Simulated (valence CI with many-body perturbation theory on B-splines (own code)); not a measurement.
Values are calculated unless marked as measured or tabulated.
Hyperfine factors and g values of Cm⁴⁶⁺

Level of theory: configuration interaction combined with many-body perturbation theory (CI+MBPT): four valence electrons over a frozen Dirac-Fock core [Kr] 4d10, radial functions for each j: 8 s, 8 p, 9 d, 9 f, 6 g, 3 h, 2 i, with the one-electron correlation potential Σ1 (screened to all orders), the two-electron term Σ2, the three-electron term Σ3, Breit, model QED; selected single and double excitations, second order for the rest, scaled by the run's own slope (own B-spline code, finite nucleus).

The last digits are not significant, and no measured levels were compared; by estimate large intervals hold to a few tenths of a per cent, small ones and those within an open d or f shell to about a per cent. Core correlation moves these levels by up to 10000 cm⁻¹, and in measured spectra 5 to 20 % of such shifts remained as error; rates that hang on mixing are uncertain with them. Only levels of the ground parity were solved; by the run's estimate the other parity begins above the list, which can be wrong where configurations are misplaced.

A/g_I is the dipole constant over the nuclear g factor μ/I (μ in nuclear magnetons, uniformly magnetised nucleus), B/Q the quadrupole constant per barn. Both hold the static response of the core; the bare values leave it out. Large factors of s and p1/2 electrons are usually good to 5 to 10 %; those of open d and f shells near neutrality can be off by tens of per cent, and small factors of p3/2, d and f electrons come from cancelling terms and can be off by a factor of two or in sign, in half-filled shells by more. B is blank for J = 1/2, where it vanishes, and for nearly pure S terms. Energies count from the lowest level. Levels with J = 0 are left out.

Levels are named by their leading jj configuration (3d3/2^4 stands for four electrons in 3d with j = 3/2), which in mixed levels can hold well under half, so a name can repeat and another be missing. Letters in brackets count levels of one name in rising energy.

| Level | E (cm⁻¹) | g | A/g_I (MHz) | A/g_I bare | B/Q (MHz/b) | B/Q bare |
| --- | --- | --- | --- | --- | --- | --- |
| (4f5/2^4) J=4 | 0 | 0.758 | 15500 | 15000 | -10900 | -10000 |
| (4f5/2^4) J=2 | 47912 | 0.859 | 14600 | 14500 | 9930 | 9130 |
| (4f5/2^3 4f7/2) J=5 [a] | 116940 | 0.937 | 11800 | 11800 | -7810 | -7190 |
| (4f5/2^3 4f7/2) J=4 [a] | 146300 | 0.956 | 12200 | 12400 | -11000 | -10000 |
| (4f5/2^3 4f7/2) J=1 [a] | 155890 | 0.244 | 28800 | 26900 | 2300 | 2080 |
| (4f5/2^3 4f7/2) J=6 [a] | 157130 | 0.972 | 11400 | 11600 | -922 | -915 |
| (4f5/2^3 4f7/2) J=7 | 166680 | 0.989 | 11300 | 11500 | 7200 | 6430 |
| (4f5/2^3 4f7/2) J=3 [a] | 169130 | 0.966 | 12000 | 12200 | -9420 | -8570 |
| (4f5/2^3 4f7/2) J=2 [a] | 172300 | 0.764 | 16000 | 15600 | -5150 | -4620 |
| (4f5/2^3 4f7/2) J=8 | 172820 | 1.002 | 11100 | 11400 | 15500 | 13900 |
| (4f5/2^3 4f7/2) J=3 [b] | 178120 | 1.053 | 9320 | 9700 | 11400 | 10400 |
| (4f5/2^3 4f7/2) J=2 [b] | 187640 | 1.333 | 3980 | 5340 | -4210 | -4010 |
| (4f5/2^3 4f7/2) J=5 [b] | 206070 | 1.061 | 9590 | 10100 | 1410 | 1050 |
| (4f5/2^3 4f7/2) J=4 [b] | 233320 | 1.130 | 8050 | 8730 | 16700 | 15100 |
| (4f5/2^3 4f7/2) J=1 [b] | 254550 | 1.492 | -2140 | -615 | 4390 | 3960 |
| (4f5/2^2 4f7/2^2) J=6 [a] | 261950 | 1.000 | 10100 | 10300 | -2500 | -2310 |
| (4f5/2^3 4f7/2) J=4 [c] | 267860 | 1.108 | 8550 | 9170 | 954 | 747 |
| (4f5/2^3 4f7/2) J=6 [b] | 278150 | 1.064 | 9780 | 10300 | 14000 | 12600 |
| (4f5/2^2 4f7/2^2) J=7 [a] | 283230 | 1.045 | 9580 | 9960 | 1600 | 1350 |
| (4f5/2^3 4f7/2) J=5 [c] | 289340 | 1.152 | 8200 | 9030 | 21500 | 19600 |
| (4f5/2^3 4f7/2) J=2 [c] | 292470 | 1.301 | 3270 | 4370 | 10000 | 9120 |
| (4f5/2^2 4f7/2^2) J=8 [a] | 294560 | 1.063 | 9440 | 9900 | 8100 | 7170 |
| (4f5/2^3 4f7/2) J=3 [c] | 294600 | 1.172 | 6810 | 7590 | 1260 | 1040 |
| (4f5/2^2 4f7/2^2) J=4 [a] | 301160 | 0.997 | 11100 | 11400 | -10600 | -9560 |
| (4f5/2^2 4f7/2^2) J=5 [a] | 306700 | 1.062 | 8710 | 9080 | -1690 | -1650 |
| (4f5/2^2 4f7/2^2) J=2 [a] | 308800 | 0.979 | 11000 | 11200 | 2060 | 1780 |
| (4f5/2^2 4f7/2^2) J=3 [a] | 311210 | 0.957 | 11500 | 11600 | -8290 | -7520 |
| (4f5/2^2 4f7/2^2) J=1 [a] | 319890 | 1.013 | 10900 | 11300 | -1350 | -1270 |
| (4f5/2^2 4f7/2^2) J=2 [b] | 325810 | 1.280 | 3830 | 4870 | 686 | 622 |
| (4f5/2^2 4f7/2^2) J=9 | 326680 | 1.033 | 9970 | 10300 | 24000 | 21700 |
| (4f5/2^2 4f7/2^2) J=8 [b] | 329490 | 1.009 | 10400 | 10700 | 12600 | 11500 |
| (4f5/2^2 4f7/2^2) J=4 [b] | 332930 | 1.191 | 5740 | 6490 | 1750 | 1410 |
| (4f5/2^2 4f7/2^2) J=5 [b] | 338680 | 1.044 | 10200 | 10700 | -3850 | -3500 |
| (4f5/2^2 4f7/2^2) J=2 [c] | 341650 | 0.736 | 17600 | 17200 | 1190 | 1200 |
| (4f5/2^2 4f7/2^2) J=6 [b] | 342020 | 1.036 | 9900 | 10300 | 409 | 335 |
| (4f5/2^2 4f7/2^2) J=7 [b] | 352290 | 1.044 | 10100 | 10500 | 7160 | 6480 |
| (4f5/2^2 4f7/2^2) J=3 [b] | 353740 | 1.117 | 7410 | 7930 | 7870 | 7170 |
| (4f5/2^2 4f7/2^2) J=4 [c] | 357420 | 1.024 | 8880 | 9050 | 13400 | 12300 |

Run time: the calculation behind this needed 3.6 min (wall time) on one thread of Intel Xeon at 2.3 GHz. The host was shared, so the time is rough.
